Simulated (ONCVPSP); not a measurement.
Logarithmic derivatives: Tc (Z = 43), ONCV

* Element: technetium
* Generator: ONCVPSP 4.0.1
* Type: optimised norm-conserving Vanderbilt (ONCV)
* Functional: PBE
* Relativity: fully relativistic
* Frozen core: [Kr]
* Valence charge: 7
* Reference configuration: 4d5 5s0.5 (charge +1.5)
* Partial waves: 5s: rc 2.50 bohr, ncon 4, nbas 8, qcut 2.6 1/bohr, 2 projectors, debl 2.4 Ha; p scattering state at 0.1 Ha: rc 2.05 bohr, ncon 3, nbas 7, qcut 3.4 1/bohr, 2 projectors, debl 0.9 Ha; 4d: rc 2.00 bohr, ncon 3, nbas 7, qcut 6.9 1/bohr, 2 projectors, debl 2.9 Ha; f scattering state at 0.15 Ha: rc 2.55 bohr, ncon 4, nbas 9, qcut 4.3 1/bohr, 2 projectors, debl 2.9 Ha
* Local potential: polynomial inside 1.40 bohr (lpopt 5, dvloc0 0 Ha)
* Core correction: Teter function fitted to the true core (icmod 2), fcfact 0.4

Open shells are filled in proportion to 2j + 1.

The phase is arctan(r·R′/R) of the radial function R(r), unwrapped; energies in Ha, scanned from -2 to 5 Ha. A pole is an energy at which the radial function vanishes at the test radius. The pseudo phase is shifted by a multiple of π to meet the all-electron one at the reference energy, and phase errors are pseudo minus all-electron; the curves can meet again beyond the range given. Levels narrower than the energy grid can be missing from the lists of poles.

Q: For each channel, where are the poles, and over which energies does the pseudopotential scatter like the atom?

A:

| channel | radius (bohr) | reference energy (Ha) | poles, all-electron | poles, pseudo | unbroken range about the reference energy with phases within 0.05 rad | phase error 1 Ha above the reference energy (rad) |
| --- | --- | --- | --- | --- | --- | --- |
| s | 2.54 | -0.54 | 0.89 | 0.88, 3.99 | below 2.6 | -0.001 |
| p3/2 | 2.08 | 0.10 | -1.86, 3.53 | -1.13, 3.97 | -0.8 to 4.5 | -0.001 |
| p1/2 | 2.08 | 0.10 | 3.37 | -1.19, 3.83 | -1.0 to 4.3 | +0.000 |
| d5/2 | 2.03 | -0.66 | -0.06 | -0.05 | the whole range | +0.001 |
| d3/2 | 2.03 | -0.68 | -0.08 | -0.08 | the whole range | +0.001 |
| f7/2 | 2.58 | 0.15 | 1.13, 3.84 | 1.11, 3.76 | below 1.8 | -0.009 |
| f5/2 | 2.58 | 0.15 | 1.13, 3.84 | 1.11, 3.76 | below 1.8 | -0.008 |

Note: ghosts flagged at negative energy: s at -63.6 eV, p3/2 at -905.4 eV, p3/2 at -33.1 eV, p1/2 at -314.8 eV, p1/2 at -33.6 eV; GHOST(+) flags only above 600 eV. A true bound ghost makes a file unfit for plane-wave use.

Phases in the p3/2 channel:

```tsv
E (Ha)	all-electron	pseudo
-1.98	-1.464	1.190
-1.62	-1.698	1.048
-1.26	-1.814	-0.839
-0.90	-1.922	-1.845
-0.54	-2.069	-2.053
-0.18	-2.329	-2.328
0.18	-2.873	-2.875
0.54	-3.654	-3.655
0.90	-4.128	-4.129
1.26	-4.352	-4.352
1.62	-4.473	-4.471
1.98	-4.549	-4.545
2.34	-4.602	-4.595
2.70	-4.642	-4.632
3.06	-4.675	-4.660
3.42	-4.704	-4.684
3.78	-4.731	-4.703
4.14	-4.758	-4.720
4.50	-4.786	-4.736
4.86	-4.817	-4.750
```

Time and hardware: the ONCVPSP run behind this needed 6.6 s (wall time) on one thread (processor not recorded).
